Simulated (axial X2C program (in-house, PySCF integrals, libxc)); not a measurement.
# Worked dissociation energy of TsF⁻: CCSD, 2c

Calculated with an in-house relativistic program for diatomic molecules. Two-component (2c) means X2C with spin–orbit coupling and atomic mean-field two-electron Coulomb and Gaunt terms. Basis: Ts dyall-acv3z [15s17p12d9f1g], F dyall-av3z [7s6p3d2f] (cores contracted in-house); Gaussian nuclei, density fitting, unrestricted open shells. Masses: Ts 294 u (mass number), F 18.998 u.

Molecular state: Ω = 1/2 (⟨Sz⟩ = 0.27, ⟨Lz⟩ = 0.23 at HF).

Correlated methods: 15 electrons correlated (number of frozen shells: Ts 6 s, 5 p, 4 d, 2 f; F 1 s), 275 virtual spin orbitals or spinors in MP2, 90 natural virtuals in coupled cluster.

* E(Ts) (2M_J = 1): -53390.163336 hartree
* E(F-) (2M_J = 0): -99.834244 hartree
* E(TsF⁻) at Re: -53490.047954 hartree
* ωe: 277.6 cm⁻¹
* ωexe: 2.24 cm⁻¹

Question: Work out De and D0.

Answer: De = -53390.163336 + (-99.834244) − (-53490.047954) = 0.05037 hartree = 1.371 eV. The zero-point energy is ωe/2 − ωexe/4 = 138 cm⁻¹ = 0.017 eV, so D0 = 1.354 eV.

The state is a single determinant with fixed occupations, the lowest that a limited PBE0 search found. De is counted from the lowest determinant-based energies of the atoms at the same level, without counterpoise correction. CCSD ran in a truncated set of natural virtual spinors with an MP2 remainder; without triples it tends to underbind. With the outer-core shells frozen, correlated bond lengths of heavy atoms tend to come out a few hundredths of an ångström too long.

Each atomic determinant is the lowest at this level and need not be a pure J level. Totals compare only within one Hamiltonian and basis.

Run time: the calculation behind this (2 atoms in its input) took 79 s on one thread of Arm Neoverse V1. The host was shared, so the time is rough.
